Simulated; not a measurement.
`C[O][Ga]([F])[SH]` + H–F → `C[O][Ga]([F])[F]` + H₂S at 600 K and 1 bar (ligand exchange at a Ga–S bond).

Calculated with an electronic-structure code (gas phase, PBE0-D4/def2-TZVP geometries, no zero-point term in ΔE). CCSD(T)/CBS is the MP2 limit (def2-TZVPP, def2-QZVPP) plus CCSD(T) − MP2 in def2-TZVPP, frozen cores. This one scheme is used for every species. For Ga outer-core shells are correlated without core-valence functions, which leaves a few kJ/mol of doubt a bond. Scalar relativity is left out up to krypton. Each species was taken in one conformer, which may not be the lowest.

| species | CCSD(T)/CBS energy (Eh) | H − E (kJ/mol) | S (J/(mol·K)) |
| --- | --- | --- | --- |
| `C[O][Ga]([F])[SH]` | -2537.23701 | 202.3 | 467.6 |
| H–F | -100.39570 | 42.3 | 194.0 |
| `C[O][Ga]([F])[F]` | -2238.65049 | 175.8 | 436.9 |
| H₂S | -398.97279 | 60.8 | 230.9 |

H − E and S are ideal-gas, rigid-rotor, harmonic terms from PBE0-D4/def2-TZVP, for one conformer and one mirror image of each species. 1 Eh = 2625.50 kJ/mol, R = 8.31446 J/(mol·K).

Task: By hand: ΔE, ΔH, ΔS and ΔG.

Result: ΔE = (-2238.65049) + (-398.97279) − (-2537.23701) − (-100.39570) = 0.00943 Eh = 24.8 kJ/mol. Δ(H − E) = 175.8 + 60.8 − 202.3 − 42.3 = -8.0, so ΔH = 16.8 kJ/mol. ΔS = 436.9 + 230.9 − 467.6 − 194.0 = 6.2 J/(mol·K). ΔG = 16.8 − 600 × (6.2)/1000 = 13.1 kJ/mol.

Task: By hand: the equilibrium constant, and the temperature at which ΔG would vanish if ΔH and ΔS stayed fixed.

Result: log₁₀ K = −ΔG/(RT ln 10) = -1.1. ΔG = 0 at ΔH/ΔS = 2710 K, far beyond where these terms or the molecules hold.

The number of gas molecules stays the same, so ΔS is small and ΔH decides. A doubt of 5 kJ/mol in ΔE shifts log₁₀ K by 0.4 here. Other conformers and mirror images would add mixing entropy, several J/(mol·K) or more a flexible species. Modes under 60 cm⁻¹, often nearly free rotors, make the harmonic entropy too high. These are equilibria of isolated gas molecules and say nothing of rates. Largest T1 diagnostic: 0.014 (customary marks: 0.02 for closed shells, 0.045 for open ones).

Wall-clock times of runs on species here (2 to 9 atoms): CCSD(T)/def2-TZVPP single point (4 runs), 0.25 s to 3.3 min each on 2 to 4 threads, plus one NVIDIA H100 GPU for one of the runs; CCSD(T)/def2-QZVPP single point (2 runs), 0.75 to 8 s each on 2 threads; PBE0-D4/def2-TZVP relaxation (4 runs), 0.6 s to 2 min each on 2 to 4 threads, plus one NVIDIA H100 GPU for one of the runs; PBE0-D4/def2-TZVP vibrational analysis (4 runs), 1.2 s to 5.2 min each on 2 to 4 threads, plus one NVIDIA H100 GPU for one of the runs. The processor was AMD EPYC 7R13 (where recorded). Some hosts and some GPUs were shared with other jobs. The program was a development build.
